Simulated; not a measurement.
Reactions of C3H7NO, SMILES `NCCC=O`.

Gas-phase electronic energies from the program, PBE0-D4/def2-TZVP geometries. CCSD(T)/CBS is the MP2 limit (def2-TZVPP, def2-QZVPP) plus CCSD(T) − MP2 in def2-TZVPP, frozen cores. This one scheme is used for every species. DFT in def2-TZVPP. For Br, Ge outer-core shells are correlated without core-valence functions, which leaves a few kJ/mol of doubt a bond. Scalar relativity is left out up to krypton. One conformer a species, not always the lowest.

| reaction | r2SCAN-D4 (kJ/mol) | ωB97M-V (kJ/mol) | HF/CBS(def2) (kJ/mol) | CCSD/CBS(def2) (kJ/mol) |
| --- | --- | --- | --- | --- |
| `NCCC=O` → `CNC(C)=O` | -104 | -92 | -87 | -83 |
| `NCCC=O` → `C=NC(C)O` | 26 | 26 | 32 | 25 |
| `NCCC=O` → `C/C=C(\N)O` | -16 | -9 | 9 | -5 |
| `NCCC=O` → `CC(N)C=O` | -10 | -11 | -7 | -10 |
| `NCCC=O` + `CF` → `NCCCF` + `C=O` | 24 | 20 | 21 | 19 |
| `NCCC=O` + `[SH][GeH3]` → `NC[S][GeH3]` + `CC=O` | -3 | -1 | 11 | 2 |
| `NCCC=O` → `COC(C)=N` | -30 | -23 | -20 | -17 |
| `NCCC=O` → `C=C(O)NC` | 1 | 9 | 21 | 15 |
| `NCCC=O` + HBr → `O=CCCBr` + NH₃ | -23 | -21 | -13 | -23 |

(1) Give the CCSD(T)/CBS values in the same order. (An estimate is asked.)

Largest T1 diagnostic: 0.015, for `C=O`.

## Answers

(1) Computed: -85, 23, -7, -11, 19, 0, -19, 14, -25 kJ/mol.

Wall-clock times of runs on species here (2 to 13 atoms): PBE0-D4/def2-TZVPP single point (16 runs), 0.35 to 11 s each; CCSD(T)/def2-TZVPP single point (16 runs), 0.89 s to 4.2 min each. They ran on 2 to 4 threads of various AMD EPYC, Arm Neoverse and Intel Xeon processors (where recorded). Some hosts were shared, and the program was a development build.
